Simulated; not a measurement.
One start relaxed at several levels (unnamed code in def2-TZVP with def2 ECPs; no orbitals frozen; the program runs unrestricted): MoH3, multiplicity 2.

```xyz
4

Mo    -0.0174    -0.0174     0.0131
H      1.8367     0.0149     0.0407
H     -0.8978     1.5856    -0.0335
H     -0.9214    -1.5831    -0.0202
```
Charge 0, spin multiplicity 2.

CCSD(T) started from a stationary point reached with PBE0/def2-TZVP with def2 ECPs. Bonds are judged by distance (1.2 times the sum of covalent radii, 1.32 for bridging hydrogen, 1.5 where pieces are held stiffly; atoms across a flat four-ring of two O, N, S or halogen bridges, and doubly bridged s-block atoms, are not joined).

The multiplicity alone is fixed; the levels may sit in different spatial states.

| level | first stationary point | lowering from it (kcal/mol) | final structure | point group | Mo–H bonds (Å) | lowest mode (cm⁻¹) | rough cost (core-s, shared machine) |
|---|---|---|---|---|---|---|---|
| PBE | minimum | 0.0 | same bonds, pyramidal, angles summing to 334° | Cs | 1.694 to 1.696 | 403 | 100 |
| r2SCAN | minimum | 0.0 | same bonds, pyramidal, angles summing to 340° | C3v | 1.690 to 1.692 | 436 | 200 |
| B3LYP (VWN5) | minimum | 0.0 | same bonds, pyramidal, angles summing to 324° | C3v | 1.696 | 483 | 200 |
| PBE0 | minimum | 0.0 | same bonds, pyramidal, angles summing to 320° | C3v | 1.687 | 510 | 200 |
| CCSD(T) | minimum | 0.0 | ? | C3v | ? | ? | 700 (from a pre-relaxed start) |

Task: Estimate the withheld CCSD(T) entries.

Result: 
- CCSD(T), final structure: same bonds, pyramidal, angles summing to 325°
- CCSD(T), Mo–H bonds (Å): 1.698
- CCSD(T), lowest mode (cm⁻¹): 413

Spin–orbit coupling is left out, which matters for heavy atoms.
PBE: At this level the state lies 16.6 kcal/mol above the end found at multiplicity 4.
PBE, B3LYP (VWN5): <S²> is 1.75 against 0.75 for a pure state, so the energy is that of a mixture of spin states.
r2SCAN: At this level the state lies 18.7 kcal/mol above the end found at multiplicity 4.
r2SCAN, PBE0: <S²> is 1.76 against 0.75 for a pure state, so the energy is that of a mixture of spin states.
B3LYP (VWN5): At this level the state lies 14.9 kcal/mol above the end found at multiplicity 4.
PBE0: At this level the state lies 17.6 kcal/mol above the end found at multiplicity 4.
CCSD(T): At this level the state lies 14.4 kcal/mol above the end found at multiplicity 4, a state with doubts of its own.
CCSD(T): <S²> of the reference determinant is 1.77 against 0.75 for a pure state, so the energy is that of a mixture of spin states.
CCSD(T): Frozen orbitals beyond the core potentials: 0.
